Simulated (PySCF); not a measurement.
# Gas-phase XPS of (LiMe)2 ring, computed

Compound: (LiMe)2 ring, C2H6Li2.
Z-matrix (Å and degrees, PBE0-D3(BJ)/def2-SVP geometry), rows numbered from 1:
```
Li
C   1  2.1001
Li  2  2.0990  1   62.33
C   1  2.0984  2  117.68  3     0.14
H   2  1.1131  1  137.19  3    52.44
H   2  1.1100  1  115.52  3  -102.46
H   2  1.1137  1   85.73  3   154.60
H   4  1.1103  1  110.75  2  -109.99
H   4  1.1138  1  140.61  2    38.08
H   4  1.1130  1   89.40  2   145.46
```

Computed, not measured: PySCF, delta-SCF UKS SCAN, pcX-2 on the ionised atom, pcseg-1 elsewhere, spin-free X2C. Binding energies are ΔSCF values: E(core-ionised, relaxed orbitals) − E(ground state) at a fixed geometry, referred to the vacuum level.

Give the core binding energies atom by atom.

```csv
atom(s),environment,level,binding energy (eV),count
Li1/Li3,lithium bonded to 2 C,Li 1s,61.82,2
C2/C4,carbon bonded to 2 Li and 3 H,C 1s,288.35,2
```

Which photon energy gives electrons from Li 1s of Li1/Li3 a kinetic energy of 200 eV, and what is their de Broglie wavelength?

hν = 61.82 + 200 = 261.82 eV, recoil neglected; λ = 12.264 Å/√(E/eV) = 0.87 Å.

Which effective nuclear charge Zeff reproduces each element's mean 1s value in the hydrogen-like formula E = 13.606 eV × Zeff²?

Li (Z = 3): mean 61.8 eV, Zeff = 2.13, Z − Zeff = 0.87; C (Z = 6): mean 288.3 eV, Zeff = 4.60, Z − Zeff = 1.40. Means run over the listed sites, weighted by atom count.

The first atom of each set that the bonding makes equivalent was ionised and stands for the set. Isolated species at its PBE0-D3(BJ)/def2-SVP geometry, gas phase.

Run time: the PySCF run behind this (10 atoms in its input) took 4.9 s (wall time) on one thread (processor not recorded).
